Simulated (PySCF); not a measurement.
Ga(Cl)2(OH)(NH3) (Cl2GaH4NO), SMILES N.[OH][Ga]([Cl])[Cl] (of its parts, which are bonded in the computed structure), neutral, multiplicity 1. Atoms are numbered in the order given.

```xyz
9

Ga    -0.1770    -0.1665     0.0000
Cl     0.0497     0.9761     1.8480
Cl     0.0497     0.9761    -1.8480
O     -1.2767    -1.5963     0.0000
H     -2.2192    -1.3906     0.0000
N      1.5396    -1.3239     0.0000
H      1.2387    -2.3025     0.0000
H      2.1061    -1.1478    -0.8328
H      2.1061    -1.1478     0.8328
```
Charge 0, spin multiplicity 1.

Geometry: B3LYP-D3(BJ)/def2-SVP. The structure was generated by enumeration; whether it is a known compound was not checked. One conformer was computed; it need not be the lowest.

Two levels are set side by side: PBE/pcSseg-1 (PySCF) and PBE0/pcSseg-1 (PySCF). GIAO shifts against H2O (¹⁷O), HCl (³⁵Cl), NH3 (¹⁵N), TMS (¹H) at the same level; non-relativistic, no solvent, atoms listed together averaged. Without spin–orbit terms, shifts of atoms bonded to Cl or Br come out too high at both levels. Differences are taken from unrounded values.

```csv
quantity,PBE0,PBE,PBE minus PBE0
"δ(³⁵Cl) of Cl2, Cl3 (ppm)",-2.2,31.8,34.0
δ(¹⁷O) of O4 (ppm),45.7,64.9,19.1
δ(¹H) of H5 (ppm),1.32,1.50,0.18
δ(¹⁵N) of N6 (ppm),46.0,52.4,6.4
```

Rough cost on one machine, each run with all the roots and properties that it gave: PBE0 against PBE within a factor of 2.
